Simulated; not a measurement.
All-electron atom: the uranium ion U2+ in [Rn] 5f0.5 6d0.5 7s2 7p1 (fractional occupations, a model configuration).

Method: scalar-relativistic Kohn-Sham, BLYP, spin-polarised, spherical densities, point nucleus; open shells are filled with parallel spins first (spin-orbit coupling, left out, can overturn this in heavy ions); computed with a radial shooting solver on a logarithmic mesh with Libxc functionals.

Energy parts (hartree):
total: -27978.8656
kinetic: 32953.6330
electron-nucleus: -70764.3223
Hartree: 10303.5406
exchange-correlation: -471.7169

Orbitals (lengths in bohr, moments of r in powers of bohr):
[
 {"orbital": "1s up", "occ.": "1", "eigenvalue (hartree)": "-4268.537", "<r^4>": "1.951e-07", "<1/r>": "123.1"},
 {"orbital": "1s down", "occ.": "1", "eigenvalue (hartree)": "-4268.537", "<r^4>": "1.951e-07", "<1/r>": "123.1"},
 {"orbital": "2s up", "occ.": "1", "eigenvalue (hartree)": "-799.1005", "<r^4>": "0.00002674", "<1/r>": "28.98"},
 {"orbital": "2s down", "occ.": "1", "eigenvalue (hartree)": "-799.0999", "<r^4>": "0.00002674", "<1/r>": "28.98"},
 {"orbital": "2p up", "occ.": "3", "eigenvalue (hartree)": "-663.6117", "<r^4>": "0.00002441", "<1/r>": "24.15"},
 {"orbital": "2p down", "occ.": "3", "eigenvalue (hartree)": "-663.6111", "<r^4>": "0.00002441", "<1/r>": "24.15"},
 {"orbital": "3s up", "occ.": "1", "eigenvalue (hartree)": "-202.6894", "<r^4>": "0.0009437", "<1/r>": "10.68"},
 {"orbital": "3s down", "occ.": "1", "eigenvalue (hartree)": "-202.6870", "<r^4>": "0.0009437", "<1/r>": "10.68"},
 {"orbital": "3p up", "occ.": "3", "eigenvalue (hartree)": "-165.1024", "<r^4>": "0.001128", "<1/r>": "9.319"},
 {"orbital": "3p down", "occ.": "3", "eigenvalue (hartree)": "-165.0999", "<r^4>": "0.001128", "<1/r>": "9.319"},
 {"orbital": "3d up", "occ.": "5", "eigenvalue (hartree)": "-132.6126", "<r^4>": "0.0008712", "<1/r>": "8.647"},
 {"orbital": "3d down", "occ.": "5", "eigenvalue (hartree)": "-132.6104", "<r^4>": "0.0008711", "<1/r>": "8.647"},
 {"orbital": "4s up", "occ.": "1", "eigenvalue (hartree)": "-52.56045", "<r^4>": "0.01909", "<1/r>": "4.658"},
 {"orbital": "4s down", "occ.": "1", "eigenvalue (hartree)": "-52.55838", "<r^4>": "0.01909", "<1/r>": "4.657"},
 {"orbital": "4p up", "occ.": "3", "eigenvalue (hartree)": "-40.28854", "<r^4>": "0.02658", "<1/r>": "4.093"},
 {"orbital": "4p down", "occ.": "3", "eigenvalue (hartree)": "-40.28670", "<r^4>": "0.02658", "<1/r>": "4.093"},
 {"orbital": "4d up", "occ.": "5", "eigenvalue (hartree)": "-27.97882", "<r^4>": "0.03345", "<1/r>": "3.697"},
 {"orbital": "4d down", "occ.": "5", "eigenvalue (hartree)": "-27.97677", "<r^4>": "0.03344", "<1/r>": "3.697"},
 {"orbital": "4f up", "occ.": "7", "eigenvalue (hartree)": "-14.93411", "<r^4>": "0.03865", "<1/r>": "3.354"},
 {"orbital": "4f down", "occ.": "7", "eigenvalue (hartree)": "-14.93129", "<r^4>": "0.03863", "<1/r>": "3.354"},
 {"orbital": "5s up", "occ.": "1", "eigenvalue (hartree)": "-12.62271", "<r^4>": "0.3427", "<1/r>": "2.102"},
 {"orbital": "5s down", "occ.": "1", "eigenvalue (hartree)": "-12.61374", "<r^4>": "0.3424", "<1/r>": "2.102"},
 {"orbital": "5p up", "occ.": "3", "eigenvalue (hartree)": "-8.81850", "<r^4>": "0.5621", "<1/r>": "1.815"},
 {"orbital": "5p down", "occ.": "3", "eigenvalue (hartree)": "-8.80740", "<r^4>": "0.5612", "<1/r>": "1.816"},
 {"orbital": "5d up", "occ.": "5", "eigenvalue (hartree)": "-4.81183", "<r^4>": "1.122", "<1/r>": "1.513"},
 {"orbital": "5d down", "occ.": "5", "eigenvalue (hartree)": "-4.79825", "<r^4>": "1.119", "<1/r>": "1.514"},
 {"orbital": "6s up", "occ.": "1", "eigenvalue (hartree)": "-2.76791", "<r^4>": "7.036", "<1/r>": "0.9332"},
 {"orbital": "6s down", "occ.": "1", "eigenvalue (hartree)": "-2.74905", "<r^4>": "7.032", "<1/r>": "0.9334"},
 {"orbital": "6p up", "occ.": "3", "eigenvalue (hartree)": "-1.76786", "<r^4>": "14.80", "<1/r>": "0.7663"},
 {"orbital": "6p down", "occ.": "3", "eigenvalue (hartree)": "-1.74880", "<r^4>": "14.77", "<1/r>": "0.7663"},
 {"orbital": "5f up", "occ.": "0.5", "eigenvalue (hartree)": "-1.16370", "<r^4>": "6.561", "<1/r>": "1.027"},
 {"orbital": "5f down", "occ.": "0", "eigenvalue (hartree)": "-1.14626", "<r^4>": "6.518", "<1/r>": "1.028"},
 {"orbital": "6d up", "occ.": "0.5", "eigenvalue (hartree)": "-0.79710", "<r^4>": "59.30", "<1/r>": "0.5445"},
 {"orbital": "6d down", "occ.": "0", "eigenvalue (hartree)": "-0.77701", "<r^4>": "58.81", "<1/r>": "0.5458"},
 {"orbital": "7s up", "occ.": "1", "eigenvalue (hartree)": "-0.73000", "<r^4>": "167.2", "<1/r>": "0.4048"},
 {"orbital": "7s down", "occ.": "1", "eigenvalue (hartree)": "-0.70699", "<r^4>": "169.4", "<1/r>": "0.4054"},
 {"orbital": "7p up", "occ.": "1", "eigenvalue (hartree)": "-0.49854", "<r^4>": "390.5", "<1/r>": "0.3250"},
 {"orbital": "7p down", "occ.": "0", "eigenvalue (hartree)": "-0.47675", "<r^4>": "417.0", "<1/r>": "0.3210"}
]

The highest occupied level is 7p up at -13.566 eV. The configuration is held as typed, so some empty levels lie below it. The density falls to 0.001 e/bohr^3 at r = 5.02 bohr. Spin moment in Bohr magnetons: 2. Summed over all electrons, <r^2> = 84.89 bohr^2, which gives a Langevin (diamagnetic) susceptibility term of -67.2 x 10^-6 cm^3/mol.

Timing: the calculation behind this took 0.51 s on one thread (processor not recorded).
